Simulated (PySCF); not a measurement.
**Input and output**

[ReO2F4]− (singlet). PySCF 2.14.0, RKS r2SCAN, Re def2-SVP with ECP60, O def2-SVP, F def2-SVP; non-relativistic Hamiltonian with scalar-relativistic core potentials where named; density fitting; no spin-orbit coupling. The geometry is an unrelaxed template.

```python
mol = gto.M(atom='''
Re     0.00000     0.00000     0.00000
O      1.11190     0.00000     0.97680
O     -0.55590     0.96290     0.97680
F     -0.63960    -1.10790     1.12380
F      1.27930     0.00000    -1.12380
F     -0.63960     1.10790    -1.12380
F     -0.63960    -1.10790    -1.12380''',
    basis={'Re': 'def2-SVP', 'O': 'def2-SVP', 'F': 'def2-SVP'},
    ecp={'Re': 'def2-SVP'},
    charge=-1, spin=0)
mf = dft.RKS(mol, xc='R2SCAN')
mf.grids.atom_grid = (50, 194)
mf = mf.density_fit()  # fitting sets: Re def2-universal-JKFIT, O def2-universal-JKFIT, F def2-universal-JKFIT
mf.conv_tol = 1e-08; mf.max_cycle = 55
mf.kernel(dm0)  # dm0: free metal ions and neutral atoms
```

Run from Python with OMP_NUM_THREADS=2; the lines above give its settings. Where DIIS fails, smearing, a level shift and second-order steps follow.
It took 5.6 s on 2 threads of Arm Neoverse V1 (shared host), peak memory 0.56 GiB.

Question: Where do the frontier levels lie, over both spins?

Answer: HOMO -0.78 eV, LUMO 3.78 eV. 

Question: What does the SCF print?

Answer: 
```
init E= -639.836065204627
cycle= 1 E= -626.98088278213  delta_E= 12.9  |g|= 1.39  |ddm|= 3.99
cycle= 2 E= -621.298664610258  delta_E= 5.68  |g|=  5.4  |ddm|=  5.4
cycle= 3 E= -627.308028245091  delta_E= -6.01  |g|= 0.39  |ddm|= 4.68
cycle= 4 E= -627.323254137606  delta_E= -0.0152  |g|= 0.264  |ddm|= 0.582
...
cycle= 10 E= -627.335607237952  delta_E= -6.11e-08  |g|= 0.000172  |ddm|= 0.000573
cycle= 11 E= -627.335607242764  delta_E= -4.81e-09  |g|= 2.44e-05  |ddm|= 0.000133
Extra cycle  E= -627.335607242272  delta_E= 4.92e-10  |g|= 5.78e-05  |ddm|= 5.83e-05
converged SCF energy = -627.335607242272
```

Question: What are the Mulliken charges and spins?

Answer: 
```csv
atom,charge (e),spin (e)
Re1,1.056,0.000
O2,-0.317,0.000
O3,-0.316,0.000
F4,-0.362,0.000
F5,-0.352,0.000
F6,-0.353,0.000
F7,-0.356,0.000
```
